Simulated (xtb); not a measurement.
[Ta6Cl12(H2O)6]2+ (charge 2, multiplicity 1), GFN2-xTB (xtb 6.7.1). Convergence was not reached.

```
xtb start.xyz --ohess tight --gfn 2 --chrg 2 --uhf 0 --iterations 400

# start.xyz
36

Ta     2.124600    -0.020100     0.004500
Ta     0.047900     2.051500    -0.001800
Ta     0.033300     0.003100     2.042300
Ta    -1.963800     0.007700    -0.003200
Ta     0.050700    -2.051900    -0.010200
Ta     0.049600     0.010200    -2.052700
Cl     2.495600     2.435900     0.000600
Cl     2.501400     0.010900     2.427700
Cl     2.484200    -2.421600     0.019700
Cl     2.483300     0.003000    -2.422100
Cl     0.044700     2.435000     2.441600
Cl    -2.373100     2.438800     0.007000
Cl     0.025300     2.448100    -2.441700
Cl    -2.395600     0.008200     2.439800
Cl     0.049100    -2.437800     2.433000
Cl    -2.379400    -2.413000     0.007800
Cl    -2.377000     0.016500    -2.434200
Cl     0.044300    -2.421200    -2.426300
O      4.402000    -0.002400     0.002600
H      4.675500    -0.826000     0.433100
H      4.684100     0.795600     0.503000
O      0.061100     4.335700    -0.008800
H     -0.367200     4.663900     0.817000
H     -0.463800     4.655600    -0.795300
O      0.069400    -0.006500     4.354500
H     -0.384800    -0.818800     4.647000
H     -0.462500     0.777800     4.664100
O     -4.289500     0.013000     0.011700
H     -4.589900    -0.839300    -0.435500
H     -4.601400     0.808600    -0.526600
O      0.047600    -4.348400     0.002600
H     -0.368600    -4.654000    -0.855300
H     -0.458800    -4.629400     0.797400
O      0.055700     0.002300    -4.347400
H      0.479000    -0.824700    -4.654600
H      0.567200     0.793800    -4.641200
```

The last lines of the output:

```
        77        2.0000           -0.5195022             -14.1364
        78        2.0000           -0.5193052             -14.1310
        79        2.0000           -0.5182002             -14.1009
        80        0.9693           -0.5075791             -13.8119 (HOMO)
        81        0.6350           -0.5069103             -13.7937 (LUMO)
        82        0.3952           -0.5063062             -13.7773
        83        0.0005           -0.4998385             -13.6013
        84                         -0.4836170             -13.1599
        85                         -0.4826737             -13.1342
       ...                                ...                  ...
       198                          5.9271159             161.2850
      -------------------------------------------------------------
                  HL-Gap            0.0006687 Eh            0.0182 eV
             Fermi-level           -0.5076375 Eh          -13.8135 eV


         :::::::::::::::::::::::::::::::::::::::::::::::::::::
         ::                     SUMMARY                     ::
         :::::::::::::::::::::::::::::::::::::::::::::::::::::
         :: total energy            -111.361423352523 Eh    ::
         :: gradient norm              6.182211059304 Eh/a0 ::
         :: HOMO-LUMO gap              0.018196967142 eV    ::
         ::.................................................::
         :: SCC energy              -111.555331946750 Eh    ::
         :: -> isotropic ES            0.060163527504 Eh    ::
         :: -> anisotropic ES          0.029460815048 Eh    ::
         :: -> anisotropic XC          0.061799555809 Eh    ::
         :: -> dispersion             -0.080593788171 Eh    ::
         :: repulsion energy           0.193908594227 Eh    ::
         :: add. restraining           0.000000000000 Eh    ::
         :: total charge               1.999999999779 e     ::
         :::::::::::::::::::::::::::::::::::::::::::::::::::::

last geometry written to: xtblast.xyz

########################################################################
[ERROR] Program stopped due to fatal error
-5- Geometry optimization failed
-4- xtb_geoopt: Trying to recover from failed geometry optimization
-3- xtb_geoopt: Geometry optimization did not converge
-2- optimizer_ancopt: Could not relax/optimize structure
-1- optimizer_relax: |grad| > 500, something is totally wrong!
########################################################################
```
